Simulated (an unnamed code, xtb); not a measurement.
CH7OSiTe+: 10 structures ranked

10 gas-phase structures of CH7OSiTe+, found in a search over its isomers (lower ones may exist). Each was relaxed with GFN2-xTB; where two conformers were screened, the lower at r2SCAN-D4/def2-SVP is listed:

A. a singlet given by its coordinates
B. `C[Te][OH+][SiH3]`, a singlet
C. `C[Si@H](O)[TeH2+]`, a singlet
D. `C[OH+][SiH2][TeH]`, a singlet
E. `C[TeH+][SiH2]O`, a singlet
F. `C[SiH2][OH+][TeH]`, a singlet
G. a singlet given by its coordinates
H. `O[SiH2]C[TeH2+]`, a singlet
I. `CO[SiH2][TeH2+]`, a singlet
J. `C[TeH+]O[SiH3]`, a singlet

A (Å):

| atom | x (Å) | y (Å) | z (Å) |
| --- | --- | --- | --- |
| C | 0.0980 | -2.0740 | 0.9047 |
| O | -1.1066 | -0.2443 | -1.0002 |
| Si | -1.1709 | -0.6841 | 1.0532 |
| Te | -0.6441 | 1.4673 | 2.1469 |
| H | -0.2345 | -2.8741 | 0.2460 |
| H | 0.2818 | -2.5199 | 1.8796 |
| H | 1.0542 | -1.7056 | 0.5356 |
| H | -2.5789 | -1.0459 | 0.9907 |
| H | -1.7134 | 0.3932 | -1.3982 |
| H | -0.8693 | -0.9193 | -1.6490 |
| H | 0.9462 | 1.1170 | 2.0308 |

Close contacts (Å): C1–Si3 1.89, O2–Si3 2.10, Si3–Te4 2.47, C1–H5 1.09, C1–H6 1.09, C1–H7 1.09, O2–H9 0.97, O2–H10 0.97, Si3–H8 1.46, Te4–H11 1.63.

G (Å):

```yaml
atoms:
  - { symbol: C, position_ang: [0.0814, -0.2459, -0.0435] }
  - { symbol: O, position_ang: [-0.4809, 2.2584, 0.5289] }
  - { symbol: Si, position_ang: [0.4643, 1.5519, -0.6482] }
  - { symbol: Te, position_ang: [-1.2378, 0.0662, 1.6136] }
  - { symbol: H, position_ang: [-0.5398, 3.2123, 0.6225] }
  - { symbol: H, position_ang: [1.8548, 1.9069, -0.4084] }
  - { symbol: H, position_ang: [-0.1500, 1.7987, -1.9454] }
  - { symbol: H, position_ang: [-0.4068, -0.8853, -0.7774] }
  - { symbol: H, position_ang: [0.9603, -0.7643, 0.3346] }
  - { symbol: H, position_ang: [-1.7170, -1.5119, 1.6958] }
  - { symbol: H, position_ang: [-2.5238, 0.3724, 0.6753] }
```

Close contacts (Å): C1–Si3 1.94, C1–Te4 2.14, O2–Si3 1.67, O2–Te4 2.56, Si3–Te4 3.20, C1–H8 1.09, C1–H9 1.09, O2–H5 0.96, Si3–H6 1.46, Si3–H7 1.46, Te4–H10 1.65, Te4–H11 1.62.

Task: Which do you expect lowest at r2SCAN-D4/def2-SVP, and how would the others follow?

Result: Calculated order at r2SCAN-D4/def2-SVP: C (0.000), A (0.013), E (0.284), D (0.812), G (0.905), I (1.088), F (1.097), H (1.190), B (1.409), J (1.825) eV. Less than 1 kcal/mol parts C and A; I and F, so the order within those pairs means little.

Energies above the lowest of each column, in eV; the last columns are at PBE0-D3(BJ)/def2-SVP geometries and were run for some of them only (a dash: not run or not comparable):

```
structure  GFN2-xTB  HF/STO-3G  r2SCAN-D4/def2-SVP  PBE0-D3(BJ)/def2-SVP  CCSD(T)/def2-SVP + ΔMP2/def2-TZVPP
        C     0.037      0.833               0.000                 0.088                               0.000
        A     1.148      0.000               0.013                 0.000                               0.104
        E     0.000      0.888               0.284                 0.450                                   –
        D     1.149      0.065               0.812                 0.892                                   –
        G     0.572      1.893               0.905                     –                                   –
        I     0.176      1.520               1.088                     –                                   –
        F     1.237      0.370               1.097                     –                                   –
        H     1.106      2.501               1.190                     –                                   –
        B     1.183      0.511               1.409                     –                                   –
        J     0.954      2.384               1.825                     –                                   –
```

CCSD(T)/def2-SVP + ΔMP2/def2-TZVPP puts C lowest of those it was run on; GFN2-xTB picks E, HF/STO-3G picks A, PBE0-D3(BJ)/def2-SVP picks A. Flexible structures stand in one conformer each, not always the lowest. Frequencies (PBE0-D3(BJ)/def2-SVP) were run for A, C alone. The ΔMP2 step shifts differences by up to 0.177 eV, which makes them less sure. Atoms past krypton carry core potentials in the def2 sets, without spin–orbit terms. ΔMP2 is the change of the MP2 energy from the smaller to the larger basis.

Over these structures GFN2-xTB departs from r2SCAN-D4/def2-SVP by 0.419 eV on average once a common shift is removed. The r2SCAN-D4/def2-SVP energy: about 3.6 s on a shared host (unnamed code, xtb 6.7.1).

Hardware used for the timed runs behind this: 2 threads of Intel Xeon at 2.5 GHz (Skylake/Cascade Lake). The machines were shared with other jobs. The unnamed code was a development build.
